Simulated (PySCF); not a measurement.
Species: C8H13NSn.
Cartesian coordinates in Å at the PBE0-D3(BJ)/def2-SVP level; atoms count from 1:
```xyz
23
C8H13NSn angstrom
C     -1.678    2.098    0.474
Sn    -1.214    0.048    0.008
C     -1.942   -0.451   -1.956
C     -2.039   -1.303    1.467
C      0.932   -0.155    0.031
C      1.786    0.919   -0.246
C      3.166    0.728   -0.223
C      3.652   -0.544    0.080
N      2.863   -1.580    0.350
C      1.547   -1.381    0.324
H     -1.314    2.765   -0.323
H     -2.766    2.230    0.564
H     -1.206    2.393    1.422
H     -1.513    0.231   -2.704
H     -1.653   -1.480   -2.215
H     -3.039   -0.371   -1.993
H     -1.825   -2.345    1.188
H     -3.130   -1.176    1.526
H     -1.605   -1.107    2.458
H      1.383    1.911   -0.477
H      3.856    1.548   -0.434
H      4.732   -0.730    0.107
H      0.935   -2.262    0.559
```

Computed with PBE0-D3(BJ)/def2-SVP geometry optimisation, gas phase, def2 core potentials past Kr in PySCF 2.14.0.

Masses are those of the commonest isotopes; rigid-rotor values at the optimised geometry. 

(1) Give the principal moments of inertia and the rotational constants in MHz.

(2) Classify the top.

(3) Is it planar, by Δ = Ic − Ia − Ib?

(4) Give the other two planar moments, Paa and Pbb, and the rms extents of the mass along the axes.

(5) Where do the levels up to J = 2 lie, in MHz?

(6) Which lines would a microwave search look for?

(7) Estimate the classical rotational partition function at 10 K, 25 K and 100 K.

## Answers

(1) Ia = 293.68, Ib = 961.73, Ic = 1049.54 u·Å²; 505379 MHz·u·Å²/I gives A = 1721, B = 525.5, C = 481.5 MHz.

(2) A near-prolate asymmetric top. Ray's parameter κ = (2B − A − C)/(A − C) = -0.929; −1 is the prolate and +1 the oblate limit.

(3) Not planar: Δ = Ic − Ia − Ib = -205.87 u·Å². For a rigid frame Δ = −2 Σ m c², so Σ m c² = 102.94 u·Å² lies off the ab plane: 28.60 from hydrogen and 74.33 from heavier atoms. The atom farthest from that plane is 2.59 Å away.

(4) Paa = Σ m a² = (Ib + Ic − Ia)/2 = 858.79 and Pbb = Σ m b² = (Ia + Ic − Ib)/2 = 190.75 u·Å². With the mass M = 243.01 u, the rms extents √(P/M) along a, b and c are 1.88, 0.89, 0.65 Å.

(5) Above 0(0,0):
J = 1: 1(0,1) 1007, 1(1,1) 2202, 1(1,0) 2246
J = 2: 2(0,2) 3020, 2(1,2) 4172, 2(1,1) 4304, 2(2,1) 7890, 2(2,0) 7892
Those of J = 1 are B + C, A + C and A + B.

(6) The dipole components are |μa| = 1.70 D, |μb| = 1.79 D, |μc| = 0.04 D. Intensities carry the squares of the components, which stand as 0.90 : 1.00 : 0.00 (a : b : c). Some lines, for components of 0.1 D or more:

| type | branch | J(Ka,Kc) | MHz | lower level (cm⁻¹) |
| --- | --- | --- | --- | --- |
| b | R | 2(0,2) ← 1(1,1) | 818 | 0.073 |
| b | Q | 4(1,3) ← 4(0,4) | 1452 | 0.335 |
| b | R | 5(1,4) ← 4(2,3) | 1705 | 0.498 |
| a | R | 2(1,1) ← 1(1,0) | 2058 | 0.075 |
| b | R | 4(0,4) ← 3(1,3) | 2926 | 0.238 |
| a | R | 3(1,3) ← 2(1,2) | 2954 | 0.139 |
| a | R | 3(2,1) ← 2(2,0) | 3026 | 0.263 |
| a | R | 4(2,2) ← 3(2,1) | 4039 | 0.364 |
| a | R | 5(3,3) ← 4(3,2) | 5039 | 0.701 |
| a | R | 5(2,3) ← 4(2,2) | 5056 | 0.499 |
| b | R | 3(2,1) ← 2(1,2) | 6745 | 0.139 |
| b | R | 3(3,1) ← 2(2,0) | 9107 | 0.263 |
| b | R | 5(4,1) ← 4(3,2) | 13557 | 0.701 |

(7) Point group C1, symmetry number σ = 1; q = (√π/σ)·√((kT/h)³/(ABC)), k/h = 20836.6 MHz/K: 8080 at 10 K, 31900 at 25 K, 255000 at 100 K.

No PBE0-D3(BJ)/def2-SVP frequencies stand behind this structure, so it isn't proved a minimum. Zero-point vibration and centrifugal distortion are left out. A rigid rotor knows nothing of internal rotation, which can split or shift real lines. Quadrupole hyperfine structure (14N) is left out.

Hardware: one thread of an Arm Neoverse V2, on a shared host. Cost: 3.6 min of wall time, 1.1 GiB resident at most. These figures are those of the optimisation.
